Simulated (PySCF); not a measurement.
## Spinor energies of Ra⁷³⁺ (radium, charge +73)

Start: [Ne] 3s2 3p3; 3p1/2 filled at m_j = -1/2, +1/2; 3p3/2 filled at m_j = +3/2. Calculated with PySCF 2.14 in an uncontracted even-tempered set (17 s from 28 bohr⁻², ratio 2.4; 15 p from 36 bohr⁻², ratio 2.4; 4 d from 120 bohr⁻², ratio 2.6; 4 f from 180 bohr⁻², ratio 2.6): generalised Hartree-Fock with the X2C-1e Hamiltonian and a Gaussian nucleus; one run each with spin-orbit coupling (SO) switched off, then screened by Boettger's factors.

| spinor shell | electrons | ε, spin-free (eV) | ε, screened SO (eV) | weight of nominal j (screened SO) | rms radius, screened SO (bohr) |
| --- | --- | --- | --- | --- | --- |
| 1s1/2 | 2 | -111162.9 | -111085.3 | 1.000 | 0.0163 |
| 2s1/2 | 2 | -25705.4 | -25675.5 | 1.000 | 0.0653 |
| 2p1/2 | 2 | -22710.1 | -25007.8 | 1.000 | 0.0548 |
| 3s1/2 | 2 | -10289.3 | -10278.4 | 1.000 | 0.158 |
| 3p1/2 | 2 | -9457.1 | -10039.5 | 1.000 | 0.149 |
| 3p3/2 | 1 | -9457.1 | -9203.0 | 1.000 | 0.163 |

**Question.** Where does 2p3/2 lie, and what is the 2p spin-orbit splitting (screened SO)?

**Answer.** At -21846.7 eV, 3161.1 eV above 2p1/2.

| quantity | spin-free | screened SO |
| --- | --- | --- |
| E (hartree) | -18178.03297 | -18261.39747 |
| M_J | 3/2 | 3/2 |
| ⟨J²⟩ | 3.750 | 3.750 |
| ⟨L²⟩ | 0.000 | 2.675 |
| ⟨S²⟩ | 3.750 | 1.503 |

Each row is a mean over spinors that exchange with the open shell spreads, by up to 36.339 eV (3s1/2).

Breit and QED terms are absent; they matter most for the inner s and p1/2 levels.

Densities and radii are taken from the X2C orbitals without a picture-change correction, which distorts them close to the nucleus.

Without spin-orbit coupling the j labels of p, d and f shells carry no meaning; the spin-free column gives the mean over the occupied spinors of each nl shell.

Of two timed runs behind this, the shorter took 4.8 s of wall time and the longer 11 s, on one thread of Arm Neoverse N1. The hosts were shared with other jobs, which can slow a run. Work shared with other runs, such as the integrals, isn't counted.
